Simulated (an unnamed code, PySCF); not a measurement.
Ga(F)2(Cl)(OH2) (ClF2GaH2O), SMILES O.[F][Ga]([F])[Cl] (of its parts, which are bonded in the computed structure), neutral, multiplicity 1. Atoms are numbered in the order given.

```xyz
7

Ga     0.1735    -0.0187     0.1836
F      1.7608    -0.7291    -0.0711
F     -0.3019     0.1700     1.8652
Cl    -0.6608     1.2568    -1.2968
O     -0.6983    -1.8827     0.1212
H     -1.0295    -2.0213     1.0263
H      0.0516    -2.4938     0.0117
```
Charge 0, spin multiplicity 1.

Geometry: r2SCAN-D4/def2-SVP. The structure was generated by enumeration; whether it is a known compound was not checked.

Two levels are set side by side: PBE-D3(BJ)/def2-SVP (unnamed code) and r2SCAN-D4/def2-SVP (unnamed code). Each level has its own optimised geometry; the coordinates shown are those of the second. Frequencies come from the Hessian of PySCF at each geometry. Differences are taken from unrounded values.

| quantity | r2SCAN-D4 |
|---|---|
| mean bond length (Å) | 1.608 |
| bond Ga1–F2 (Å) | 1.758 |
| bond Ga1–F3 (Å) | 1.758 |
| bond Ga1–Cl4 (Å) | 2.125 |
| bond Ga1–O5 (Å) | 2.059 |
| bond O5–H6 (Å) | 0.974 |
| bond O5–H7 (Å) | 0.974 |
| highest harmonic wavenumber (cm⁻¹) | 3814 |
| mean harmonic wavenumber (cm⁻¹) | 906 |
| zero-point energy (kcal/mol) | 19.43 |

### Question
What does PBE-D3(BJ) give, and how far is it from r2SCAN-D4? (Estimate from the structure and the level; the computed values follow.)

### Answer

| quantity | PBE-D3(BJ) | PBE-D3(BJ) minus r2SCAN-D4 |
|---|---|---|
| mean bond length (Å) | 1.626 | 0.018 |
| bond Ga1–F2 (Å) | 1.777 | 0.020 |
| bond Ga1–F3 (Å) | 1.777 | 0.020 |
| bond Ga1–Cl4 (Å) | 2.139 | 0.014 |
| bond Ga1–O5 (Å) | 2.093 | 0.034 |
| bond O5–H6 (Å) | 0.983 | 0.009 |
| bond O5–H7 (Å) | 0.983 | 0.010 |
| highest harmonic wavenumber (cm⁻¹) | 3686 | -128 |
| mean harmonic wavenumber (cm⁻¹) | 880 | -26 |
| zero-point energy (kcal/mol) | 18.87 | -0.55 |
